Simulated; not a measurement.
All-electron atom: Ta V in [Xe] 4f14 5d0.75 6d0.25 (fractional occupations, a model configuration). All-electron calculation, scalar-relativistic Kohn-Sham, SCAN, spin-polarised, spherical densities, finite nucleus; open shells are filled with parallel spins first (spin-orbit coupling, left out, can overturn this in heavy ions); meta-GGA in the generalised Kohn-Sham scheme; Fermi nuclear charge, rms radius 5.3507 fm. Program: a radial shooting solver on a logarithmic mesh with Libxc functionals.

Radial electron density D(r) = 4 pi r^2 rho(r):

r (bohr)  D(r) (e/bohr)    spin D(r)
0.00128           10.57  -0.00000744
0.001491          13.25  -0.00000935
0.001749          16.73   -0.0000118
0.002036          20.74   -0.0000148
0.00239           25.81   -0.0000185
0.002782          31.51   -0.0000229
0.003265          38.48   -0.0000285
0.0038            45.99   -0.0000351
0.00446           54.73   -0.0000437
0.005192          63.58   -0.0000539
0.006093          73.06   -0.0000678
0.007093          81.70   -0.0000855
0.008324          89.69    -0.000111
0.00969           95.49    -0.000145
0.01137           99.03    -0.000196
0.01324           99.57    -0.000263
0.01554           97.38    -0.000355
0.01809           93.60    -0.000458
0.02122           89.71    -0.000555
0.02471           88.29    -0.000572
0.029             91.43    -0.000362
0.03376           99.68     0.000307
0.03961           112.6      0.00193
0.04611           125.1      0.00493
0.05412           133.3       0.0103
0.063             132.3       0.0178
0.07393           122.4       0.0280
0.08607           110.0       0.0384
0.101             102.6       0.0469
0.1176            105.8       0.0482
0.138             116.4       0.0387
0.1606            122.2       0.0193
0.1885            113.2     -0.00437
0.2195            91.75      -0.0167
0.2575            69.43     -0.00587
0.2998            61.14       0.0256
0.3518            66.38       0.0616
0.4096            73.17       0.0710
0.4806            70.18       0.0399
0.5595            56.90     -0.00690
0.6566            39.89      -0.0212
0.7644            27.72       0.0382
0.8971            20.20        0.181
1.044             15.79        0.359
1.226             11.76        0.520
1.427             7.897        0.584
1.674             4.370        0.535
1.949             2.085        0.406
2.287            0.7951        0.253
2.663            0.2954        0.156
3.125            0.1372        0.113
3.638            0.1052        0.102
4.269           0.08674       0.0865
4.97            0.05794       0.0579
5.832           0.02675       0.0267
6.789          0.008724      0.00872
7.968          0.001699      0.00170
9.275         0.0002210     0.000221

D(r) has 4 maxima, at r = 0.0126, 0.0577, 0.161, 0.430 bohr, and minima at 0.0243, 0.103, 0.302 bohr, inside which lie 1.91, 11.03, 29.86 electrons.

Timing: the run behind this took 0.39 s on one thread (processor not recorded).
